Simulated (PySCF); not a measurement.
## Ionising BAt

RHF-CCSD(T); B def2-SVP, At def2-SVP with ECP60; scalar-relativistic core potentials (PySCF 2.14). Neutral (RHF): singlet (closed shell), Re = 2.243 Å, ωe = 538 cm⁻¹, De = 3.13 eV.

BAt⁺ (UHF): doublet (σ ↑), Re = 2.071 Å, ωe = 720 cm⁻¹. The energies at the minima are -286.12312 hartree for BAt and -285.80018 for BAt⁺.

(1) Work out the adiabatic ionisation energy, without and with harmonic zero-point energies (1 hartree = 27.2114 eV, 1 eV = 8065.5 cm⁻¹), and the change of the bond length.

Correlated steps freeze 5 core orbitals. Correlated levels converge slowly with the basis: in double zeta they bind strong bonds too weakly, by up to about 1 eV, and carry superposition errors of some tenths. These are scalar-relativistic numbers at best; spin–orbit coupling would shift them, the dissociation energy most. Where the molecule has an RHF reference, its open-shell atoms are computed with UHF. States were picked by a PBE0 search and need not be the measured ground states.

Neutral and ion stand on different kinds of reference determinant, which adds to the error of the difference.

Results:

(1) At CCSD(T): 0.32294 hartree = 8.788 eV between the minima; the zero-point term (720.0 − 538.0)/2 cm⁻¹ = +0.011 eV makes it 8.799 eV. Re changes by -17.2 pm against the neutral. The electron leaves a σ orbital, and the shorter bond of the ion fits an antibonding orbital, or a change in how ionic the bond is.
